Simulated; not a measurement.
The californium ion Cf33+, 65 electrons, occupied as [Kr] 4d10 4f14 5s2 5p3.

All-electron calculation, non-relativistic Kohn-Sham, LB94 model potential, spin-polarised, spherical densities, point nucleus; open shells are filled with parallel spins first (spin-orbit coupling, left out, can overturn this in heavy ions); relativity is left out, which matters for an element this heavy. Program: a radial shooting solver on a logarithmic mesh with Libxc functionals.

Energy parts (eV):
| part | energy |
|---|---|
| kinetic | 799022.12 |
| electron-nucleus | -1827117.22 |
| Hartree | 242008.16 |
(The LB94 potential has no energy functional, so no total or exchange-correlation energy is given.)

Orbitals (lengths in bohr, moments of r in powers of bohr; r(max) is where P^2 peaks):
orbital  occ.  eigenvalue (eV)   r(max)      <r^2>
1s up       1        -115824.5  0.01024  0.0003173
1s down     1        -115824.4  0.01024  0.0003172
2s up       1        -21205.35  0.05528   0.004842
2s down     1        -21204.79  0.05528   0.004842
2p up       3        -20603.77  0.04274   0.003547
2p down     3        -20602.77  0.04274   0.003547
3s up       1        -6197.451   0.1487    0.02878
3s down     1        -6196.787   0.1487    0.02878
3p up       3        -5897.134   0.1391    0.02615
3p down     3        -5896.374   0.1391    0.02615
3d up       5        -5335.141   0.1080    0.01963
3d down     5        -5334.526   0.1080    0.01963
4s up       1        -2317.798   0.3204     0.1245
4s down     1        -2317.634   0.3206     0.1248
4p up       3        -2174.923   0.3163     0.1236
4p down     3        -2174.781   0.3164     0.1239
4d up       5        -1907.952   0.3021     0.1194
4d down     5        -1907.900   0.3023     0.1197
4f up       7        -1537.285   0.2506     0.1050
4f down     7        -1537.166   0.2506     0.1052
5s up       1        -1167.484   0.6159     0.4239
5s down     1        -1166.409   0.6139     0.4205
5p up       3        -1103.758   0.6245     0.4387
5p down     0        -1102.442   0.6221     0.4349

The highest occupied level is 5p up at -1103.8 eV. The spin density at the nucleus is -5.78 e/bohr^3 (1s -2.75, 2s 2.62, 3s 1.81, 4s 5.48, 5s -12.94). For comparison, the ionisation energy in NIST's Atomic Spectra Database is 1120 eV (theoretical). In exact Kohn-Sham theory the highest level is minus the ionisation energy, but local and semilocal functionals leave it too shallow, through self-interaction and a potential that decays too fast; potentials with the right tail come closer. The density falls to 0.001 e/bohr^3 at r = 1.38 bohr. The electron density at the nucleus is 6.813e+05 e/bohr^3.

Run time: the run behind this took 0.26 s of wall time on one thread (processor not recorded).
